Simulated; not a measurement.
A nudged elastic band was laid between two geometries of C2H3BO (7 atoms, charge 0, multiplicity 1).

All numbers below come from an electronic-structure code, RKS PBE-D4/def2-mTZVP.

| Item | Value |
| --- | --- |
| movable images | 7 |
| climbing image | yes |
| spring | 5.0 eV/Å² |
| optimiser | quadratic models (default) |
| start path | through a guess of the saddle point |
| force threshold | 0.03 eV/Å |
| iteration limit | 52 |
| end points | relaxed |

Image 0:

```xyz
7
Properties=species:S:1:pos:R:3
C -0.159 -0.042 1.815
C 0.053 0.143 0.628
B 0.324 0.385 -0.855
O -0.133 -0.471 -1.817
H -0.340 -0.197 2.861
H 0.949 1.336 -1.236
H -0.633 -1.222 -1.442
```

Image 8:

```xyz
7
Properties=species:S:1:pos:R:3
C -0.109 0.062 2.001
C -0.006 0.068 0.787
B 0.172 0.159 -0.722
O -0.373 -0.816 -1.511
H -0.208 0.042 3.069
H 0.783 1.074 -1.214
H -0.198 -0.657 -2.456
```

Problem. What changes between the two ends?

Solution. No bond is made or broken. The dihedral C2–B3–O4–H7 goes from 0 to 180°.

Problem. What energy profile does the band end with?

Solution. The forces met the threshold. The highest image is number 4 of 0 to 8, 0.65 eV above the first end and 0.62 eV above the last; the last end lies 0.03 eV above the first. A vibrational analysis at the climbing image gives one clearly imaginary mode, 820i cm⁻¹: a first-order saddle point.

| image | path coordinate (Å) | energy (eV) | dihedral C2–B3–O4–H7 (°) |
| --- | --- | --- | --- |
| 0 | 0.00 | 0.00 | 0 |
| 1 | 0.27 | 0.02 | 4 |
| 2 | 0.55 | 0.16 | 25 |
| 3 | 0.82 | 0.47 | 58 |
| 4 | 1.10 | 0.65 | 93 |
| 5 | 1.37 | 0.48 | 124 |
| 6 | 1.64 | 0.21 | 151 |
| 7 | 1.91 | 0.06 | 172 |
| 8 | 2.17 | 0.03 | 180 |

Problem. What is the geometry of the highest image?

Solution. 
```xyz
7
Properties=species:S:1:pos:R:3:forces:R:3
C -0.122 0.046 1.931 0.00 0.00 0.00
C 0.062 0.114 0.727 0.00 0.00 0.00
B 0.305 0.255 -0.775 0.00 0.00 0.00
O 0.085 -0.799 -1.630 0.00 0.00 0.00
H -0.286 -0.019 2.990 0.00 0.00 0.00
H 0.766 1.291 -1.193 0.00 0.00 0.00
H -0.748 -0.956 -2.096 0.00 0.00 0.00
```

Problem. What are the harmonic wavenumbers there?

Solution. 820i, 183, 218, 516, 602, 632, 694, 858, 890, 1092, 1299, 2100, 2510, 3371, 3827 cm⁻¹.

Run time: 14 min on 1 thread of AMD EPYC (Zen 3), on a shared host, peak memory 0.15 GiB.
